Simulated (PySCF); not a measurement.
# Structure revision by computed shifts

A compound C7H15NSi gives the data below (simulated from a calculation) and was assigned the structure `C=CN([SiH3])[C@H](C)C(=C)C`.

¹³C{¹H} NMR (computed): δ 149.1 (C), 146.9 (CH), 124.7 (CH2), 121.3 (CH2), 41.0 (CH3, 2C), 19.7 (CH2).

¹H NMR (500 MHz, computed): δ 6.60 (m, 1H), 5.45 (m, 1H), 5.41 (m, 1H), 5.32 (m, 1H), 5.32 (m, 1H), 4.64 (t, 2H), 2.57 (s, 6H), 2.22 (t, 2H).

Rapidly exchanging positions averaged, a single conformation, no solvent model, no relativistic terms. σ from GIAO-PBE0/pcSseg-1; geometry from GFN2-xTB; PySCF 2.14.0 with density-fitted response routines.

References, each an isolated molecule treated in the same way: ¹H (σref 31.72), ¹³C (σref 186.93) vs TMS.

(1) Compare with the shifts computed for the proposed structure, pairing carbons in order of shift.

(2) Which isomer fits?

Results:

(1) Atoms are numbered as in `[CH2:1]=[CH:2][N:3]([SiH3:4])[C@H:5]([CH3:6])[C:7](=[CH2:8])[CH3:9]`. Hydrogens are named by the atom that carries them.

| atom | computed for proposal | given list | difference |
| --- | --- | --- | --- |
| C7 | 156.9 | 149.1 | +7.8 |
| C2 | 144.2 | 146.9 | -2.7 |
| C8 | 118.5 | 124.7 | -6.2 |
| C1 | 90.4 | 121.3 | -30.9 |
| C5 | 63.4 | 41.0 | +22.4 |
| C9 | 25.3 | 41.0 | -15.7 |
| C6 | 22.1 | 19.7 | +2.4 |

The rms difference is 16.1 ppm and the largest -30.9 ppm at C1 (β carbon of an enol-ether or enamine type C=C). The proposal also would give 7 carbon signals, not 6. The carbon types in order of shift don't match either: C, CH, CH2, CH2, CH, CH3, CH3 for the proposal against C, CH, CH2, CH2, CH3, CH3, CH2 in the data. The proposal doesn't fit.

(2) `C=CC(=C)C[SiH2]N(C)C`.

1. Carbon types of the structure: 1 × C, 1 × CH, 3 × CH2, 2 × CH3, leaving 2 H on heteroatoms.
2. δC 149.1: fully substituted alkene carbon; an sp2 carbon of a C=C bond.
3. δC 146.9: alkene CH; an sp2 carbon of a C=C bond.
4. δC 124.7, 121.3: terminal =CH2 carbon; an sp2 carbon of a C=C bond.
5. δH 5.45, 5.41, 5.32, 5.32: hydrogen on a terminal =CH2 carbon; a vinylic proton, deshielded by the sp2 carbon and the C=C anisotropy.

This is the structure that produced the data.

Shifts are as computed. Against solution values, carbons near 30 ppm lie about +3 ppm off and those near 130 ppm about +5 ppm. Of 1211 compounds with measured shifts, 218 miss one by over three times the rms of a fit or turn the order of signals round; such compounds aren't used in these exercises. No couplings were computed; multiplicities are counted from neighbouring protons, with m where these are inequivalent, close in shift, in a saturated or five-membered ring or joined by F or P, and br s for small geminal =CH2 splittings.

Timing: of two timed runs behind this (PBE0/pcSseg-1 NMR shielding; inputs of 24 atoms), the shorter took 97 s of wall time and the longer 2.9 min, on one thread of Arm Neoverse V1 or Intel Xeon at 2.5 GHz. The hosts were shared, so the times are rough.
